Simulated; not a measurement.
`C[O][Sb]([Cl])[Cl]` + HCl → `[Cl][Sb]([Cl])[Cl]` + CH₃OH  (ligand exchange at the Sb–O bond)

Program: an electronic-structure code. Geometries: PBE0-D4/def2-TZVP. ΔE: electronic, gas phase. CCSD(T)/CBS adds triple-zeta CCSD(T) − MP2 to the extrapolated MP2 energy (def2 sets, frozen cores). This one scheme is used for every species. Functionals use def2-TZVPP. HSE06 is defined as in plane-wave codes. def2 core potentials past Kr. For Sb outer-core shells are correlated without core-valence functions, which leaves a few kJ/mol of doubt a bond. Each species was taken in one conformer, which may not be the lowest.

`C[O][Sb]([Cl])[Cl]`:

Cartesian coordinates in Å:
```
C -0.385 0.084 -1.053
O -0.105 -1.081 -0.298
Sb 0.556 -1.075 1.510
Cl -0.980 0.457 2.417
Cl 2.303 0.471 1.217
H 0.514 0.692 -1.192
H -0.748 -0.242 -2.029
H -1.155 0.694 -0.572
```

HCl:

Cartesian coordinates in Å:
```
Cl 0.069 -0.492 -0.403
H -0.069 0.492 0.403
```

`[Cl][Sb]([Cl])[Cl]`:

```xyz
4

Cl   -1.178    0.431   -1.619
Sb    0.485    0.719   -0.006
Cl   -0.814    0.216    1.867
Cl    1.506   -1.366   -0.242
```

CH₃OH:

Z-matrix (Å, degrees):
```
C
O 1 1.409
H 1 1.097 2 112.4
H 1 1.090 2 107.0 3 -118.5
H 1 1.097 2 112.4 3 123.0
H 2 0.959 1 108.5 3 -61.6
```

```json
{"level": "r2SCAN", "ΔE (kJ/mol)": "-35.9"}
{"level": "HSE06", "ΔE (kJ/mol)": "-43.8"}
{"level": "CAM-B3LYP", "ΔE (kJ/mol)": "-32.9"}
{"level": "MP2/CBS(def2)", "ΔE (kJ/mol)": "-30.8"}
```

(1) What does CCSD(T)/CBS give? (Estimate.)

(2) What do rigid-rotor, harmonic-oscillator terms from PBE0-D4/def2-TZVP frequencies (298.15 K, 1 bar) make of the CCSD(T)/CBS value? (An estimate is asked.)

Largest T1 diagnostic among the species: 0.013.

Results:

(1) Computed: -30.1 kJ/mol. The listed levels differ from it by -5.8, -13.7, -2.8, -0.7 kJ/mol.

(2) The program gave: ΔZPE = +10.1 kJ/mol, ΔH = -22.0 kJ/mol, ΔS = 10 J/(mol·K), ΔG = -24.9 kJ/mol.

The D4 term adds +5.7 kJ/mol with B3LYP and +3.3 kJ/mol with PBE0; it sums over pairs of atoms, weighted by their polarisabilities, and B3LYP, whose exchange is more repulsive, gets the larger term. In def2-TZVPP, CCSD(T) changes the Hartree–Fock value by +18.0 kJ/mol (the triples alone add +2.5 kJ/mol) and MP2 changes it by +17.2 kJ/mol. At CCSD(T), def2-SVP lies +5.0 kJ/mol from the extrapolated value and def2-TZVPP +5.7 kJ/mol.

B3LYP here is the variant with VWN-RPA as its local correlation; programs differ in this.

CCSD(T)/CBS has its own doubt, a few kJ/mol and more with outer-core shells, so smaller differences from it don't rank the levels.

Wall-clock times of runs on species here (2 to 8 atoms): CCSD(T)/def2-SVP single point (4 runs), 0.1 to 7 s each; PBE0-D4/def2-TZVPP single point (4 runs), 0.2 to 3.8 s each; PBE0-D4/def2-TZVP relaxation (4 runs), 0.65 to 43 s each; CCSD(T)/def2-TZVPP single point (4 runs), 0.25 s to 4 min each; PBE0-D4/def2-TZVP vibrational analysis (4 runs), 1.5 s to 2.6 min each. They ran on 2 to 4 threads of Arm Neoverse V1 (where recorded). Some hosts were shared, so the times are rough. The program was a development build.
